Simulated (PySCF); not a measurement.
Intended: H$_{2}$BO$_{3}$ (SMILES [O]B(O)O), doublet, geometry from GFN2-xTB, CAMB3LYP/cc-pVDZ (PySCF).

The PySCF input:
```python
from pyscf import gto, scf, dft

mol = gto.M(
    atom='''
O     1.35612123   -0.47594820    0.00417149
B     0.12705953   -0.04459318    0.00039084
O    -0.93101269   -0.93128444    0.00243421
O    -0.14478384    1.30884908   -0.00574341
H    -1.80440411   -0.53624612   -0.00062513
H    -1.07349119    1.54628053   -0.00822741
''',
    basis='cc-pvdz',
    spin=1,
    verbose=4,
)

mf = dft.UKS(mol)
mf.xc = 'camb3lyp'
mf.omega = 0.6236
mf.kernel()
```

The log (banner, timings and long lists left out):

```
PySCF version 2.14.0

[INPUT] verbose = 4
[INPUT] num. atoms = 6
[INPUT] num. electrons = 31
[INPUT] charge = 0
[INPUT] spin (= nelec alpha-beta = 2S) = 1
[INPUT] symmetry False subgroup None
[INPUT] Mole.unit = angstrom
[INPUT] Symbol           X                Y                Z      unit          X                Y                Z       unit  Magmom
[INPUT]  1 O      1.356121230000  -0.475948200000   0.004171490000 AA    2.562697716408  -0.899411747480   0.007882973631 Bohr   0.0
[INPUT]  2 B      0.127059530000  -0.044593180000   0.000390840000 AA    0.240107713216  -0.084268897223   0.000738580559 Bohr   0.0
[INPUT]  3 O     -0.931012690000  -0.931284440000   0.002434210000 AA   -1.759359002595  -1.759872535669   0.004599990230 Bohr   0.0
[INPUT]  4 O     -0.144783840000   1.308849080000  -0.005743410000 AA   -0.273601804863   2.473366299589  -0.010853471921 Bohr   0.0
[INPUT]  5 H     -1.804404110000  -0.536246120000  -0.000625130000 AA   -3.409829585940  -1.013358302161  -0.001181324492 Bohr   0.0
[INPUT]  6 H     -1.073491190000   1.546280530000  -0.008227410000 AA   -2.028604346233   2.922046713447  -0.015547551615 Bohr   0.0

nuclear repulsion = 108.044926617242
number of shells = 26
number of NR pGTOs = 118
number of NR cGTOs = 66
basis = cc-pvdz
ecp = {}

******** <class 'pyscf.dft.uks.UKS'> ********
method = UKS
initial guess = minao
damping factor = 0
level_shift factor = 0
DIIS = <class 'pyscf.scf.diis.CDIIS'>
diis_start_cycle = 1
diis_space = 8
diis_damp = 0
SCF conv_tol = 1e-09
SCF conv_tol_grad = None
SCF max_cycles = 50
direct_scf = True
direct_scf_tol = 1e-13
number electrons alpha = 16  beta = 15
XC library pyscf.dft.libxc version 7.1.2
    S. Lehtola, C. Steigemann, M. J. T. Oliveira, and M. A. L. Marques,  SoftwareX 7, 1–5 (2018)
XC functionals = camb3lyp
    T. Yanai, D. P. Tew, and N. C. Handy,  Chem. Phys. Lett. 393, 51 (2004)
radial grids:
    Treutler-Ahlrichs [JCP 102, 346 (1995); DOI:10.1063/1.469408] (M4) radial grids

becke partition: Becke, JCP 88, 2547 (1988); DOI:10.1063/1.454033
pruning grids: <function nwchem_prune>
grids dens level: 3
symmetrized grids: False
atomic radii adjust function: <function treutler_atomic_radii_adjust>
small_rho_cutoff = 0
Set gradient conv threshold to 3.16228e-05
tot grids = 75912
init E= -252.111764100896

cycle= 1 E= -251.562049790711  delta_E= 0.55  |g|= 0.57  |ddm|= 1.69
cycle= 2 E= -251.594174519475  delta_E= -0.0321  |g|= 0.527  |ddm|= 0.605
cycle= 3 E= -251.689952747821  delta_E= -0.0958  |g|= 0.0426  |ddm|= 0.283
cycle= 4 E= -251.690820724506  delta_E= -0.000868  |g|= 0.0191  |ddm|= 0.0397
cycle= 5 E= -251.691010022919  delta_E= -0.000189  |g|= 0.00548  |ddm|= 0.0157
cycle= 6 E= -251.69103254916  delta_E= -2.25e-05  |g|= 0.00125  |ddm|= 0.00573
cycle= 7 E= -251.691035307302  delta_E= -2.76e-06  |g|= 0.000361  |ddm|= 0.00248
cycle= 8 E= -251.69103553061  delta_E= -2.23e-07  |g|= 0.00011  |ddm|= 0.000775
cycle= 9 E= -251.691035548538  delta_E= -1.79e-08  |g|= 2.96e-05  |ddm|= 0.000221
cycle= 10 E= -251.691035549841  delta_E= -1.3e-09  |g|= 6.86e-06  |ddm|= 6.2e-05
cycle= 11 E= -251.691035549905  delta_E= -6.38e-11  |g|= 2.02e-06  |ddm|= 1.21e-05
Extra cycle  E= -251.691035549909  delta_E= -4.89e-12  |g|= 1.09e-06  |ddm|= 2.73e-06
converged SCF energy = -251.691035549909  <S^2> = 0.75238704  2S+1 = 2.0023856
```

**Question.** Find the mistake and give the fix.

**Answer.** Omega was given in inverse ångström, but PySCF reads inverse bohr. The run ends without an error, but with the wrong result: -251.69104 Eh against -251.71240 Eh for the correct input (13.41 kcal/mol). Mend: drop the line or give bohr^-1.
```diff
 mf.xc = 'camb3lyp'
-mf.omega = 0.6236
 mf.kernel()
```
